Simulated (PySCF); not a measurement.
One of the candidates below gave these computed data.

All candidates are C5H10OSi.

| technique | computed result |
| --- | --- |
| UV, strongest line | among the 10 lowest singlet transitions: S7 at 7.95 eV (156 nm, f = 0.524) [TDDFT wB97X-D/def2-SVPD] |
| NMR, other nuclei | isotropic shieldings of nuclei other than C and H, by class: 304 (1 O), 369 (1 Si) ppm [GIAO CAM-B3LYP/pcSseg-1] |
| 13C NMR | chemical shifts (computed TMS as zero) by class: 112.7 (1 C), 86.9 (1 C), 10.0 (1 C), 6.9 (1 C), 4.3 (1 C) ppm [GIAO CAM-B3LYP/pcSseg-1] |
| Rotational structure | rotational constants A, B, C: 3.085, 1.120, 0.945 GHz [PBE0-D3(BJ)/def2-SVP] |
| Polarisability | 90.4 au [wB97X-D/def2-SVPD] |
| 1H NMR | chemical shifts (computed TMS as zero) by class: 4.77 (1 H), 1.87 (3 H), 1.20 (3 H), 0.81 (1 H), 0.80 (1 H), 0.27 (1 H) ppm [GIAO CAM-B3LYP/pcSseg-1] |
| UV, first state | lowest singlet excitation: 5.85 eV (212 nm, f = 0.000) [TDDFT wB97X-D/def2-SVPD] |
| Triplet | lowest triplet excitation (Tamm–Dancoff): 4.97 eV [TDA wB97X-D/def2-SVPD] |

Electronic properties: PySCF, gas phase, density fitting. Levels stand in brackets. The structure is a single PBE0-D3(BJ)/def2-SVP conformer in the gas phase; no vibrational or solvent corrections. Each NMR value is the plain mean over a class of atoms that symmetry, rotation or inversion makes alike.

Problem. Which candidate is it?
A. `CO[SiH]1CC=CC1`
B. `C=C(OC)[C@@H]1C[SiH2]1`
C. `CC#C[Si@@H](O)CC`
D. `[SiH3]OC[C@]12C[C@H]1C2`
E. `C=C/C=C/O[SiH2]C`

Solution. C. It is `CC#C[Si@@H](O)CC`. Numbering: `[CH3:1][C:2]#[C:3][Si@@H:4]([OH:5])[CH2:6][CH3:7]`. Its formula, C5H10OSi, gives 2 degrees of unsaturation: 0 rings and 2 π bonds in the structure found. 5 carbons fall into 5 classes; from least to most shielded: alkyne carbon [C2] (112.7 ppm), alkyne carbon [C3] (86.9 ppm), sp3 carbon bound to silicon [C6] (10.0 ppm), methyl carbon [C7] (6.9 ppm), propargylic carbon [C1] (4.3 ppm). Hydrogen classes from least to most shielded: 1 H on an oxygen-bound silicon, Si4 (4.77 ppm), 3 H on a propargylic carbon, C1 (1.87 ppm), 3 H on a methyl carbon, C7 (1.20 ppm), 1 H on a silanol oxygen, O5 (0.81 ppm), 1 H on an sp3 carbon bound to silicon, C6 (0.80 ppm), 1 H on an sp3 carbon bound to silicon, C6 (0.27 ppm). The other shieldings belong to: 304 ppm, silanol oxygen [O5]; 369 ppm, oxygen-bound silicon [Si4]. The optimised geometry has point group C1 and is an asymmetric top.

The others, at the same levels:
- `C=C(OC)[C@@H]1C[SiH2]1` fails: its computed 13C shifts are 175.6 (1 C), 80.7 (1 C), 54.5 (1 C), 12.9 (1 C), -3.7 (1 C) ppm, 1H shifts are 4.05 (1 H), 3.73 (1 H), 3.45 (3 H), 2.82 (1 H), 2.65 (1 H), 1.45 (1 H), 0.97 (1 H), 0.58 (1 H) ppm and lowest triplet excitation (Tamm–Dancoff) is 4.27 eV (against 4.97 eV).
- `C=C/C=C/O[SiH2]C` fails: its computed 13C shifts are 156.7 (1 C), 144.9 (1 C), 123.3 (1 C), 121.2 (1 C), -4.0 (1 C) ppm, 1H shifts are 6.57 (1 H), 6.17 (1 H), 5.94 (1 H), 5.22 (1 H), 5.06 (1 H), 4.79 (2 H), 0.42 (3 H) ppm and lowest singlet excitation is 5.53 eV (224 nm, f = 0.965) (against 5.85 eV).
- `CO[SiH]1CC=CC1` fails: it has 3 carbon classes against 5; its computed 13C shifts are 142.9 (2 C), 52.8 (1 C), 17.5 (2 C) ppm, 1H shifts are 6.00 (2 H), 5.06 (1 H), 3.62 (3 H), 1.42 (2 H), 1.27 (2 H) ppm and lowest singlet excitation is 7.00 eV (177 nm, f = 0.009) (against 5.85 eV).
- `[SiH3]OC[C@]12C[C@H]1C2` fails: it has 4 carbon classes against 5; its computed 13C shifts are 71.1 (1 C), 34.3 (2 C), 11.8 (1 C), 2.1 (1 C) ppm, 1H shifts are 4.74 (3 H), 3.78 (2 H), 1.31 (1 H), 1.18 (2 H), 0.73 (2 H) ppm and lowest singlet excitation is 7.18 eV (173 nm, f = 0.001) (against 5.85 eV).

Each candidate is one conformer, not necessarily the lowest. The conformers computed, where there is a choice (atom-mapped SMILES and torsion angles):
- `[CH3:1][C:2]#[C:3][Si@@H:4]([OH:5])[CH2:6][CH3:7]`: C3–Si4–C6–C7 -59°, H–O5–Si4–C3 -45°
- `[CH2:1]=[C:2]([O:3][CH3:4])[C@@H:5]1[CH2:6][SiH2:7]1`: C1–C2–O3–C4 0°, C1–C2–C5–C6 -143°
- `[CH2:1]=[CH:2]/[CH:3]=[CH:4]/[O:5][SiH2:6][CH3:7]`: C1–C2–C3–C4 180°, C3–C4–O5–Si6 180°, C4–O5–Si6–C7 180°
- `[SiH3:1][O:2][CH2:3][C@:4]12[CH2:5][C@H:6]1[CH2:7]2`: Si1–O2–C3–C4 178°, O2–C3–C4–C5 -94°

The conformers of `CO[SiH]1CC=CC1` aren't listed.

Wall time of the runs with 17 atoms in the input: CAM-B3LYP/pcSseg-1 NMR shielding (5 runs), 22 to 52 s each; TDDFT wB97X-D/def2-SVPD (5 runs), 83 s to 5.3 min each; PBE0-D3(BJ)/def2-SVP geometry optimisation, 4 min. They ran on one thread of various Arm Neoverse processors. The times give a sense of scale, and aren't a controlled comparison. The hosts were shared with other jobs, which can slow a run.
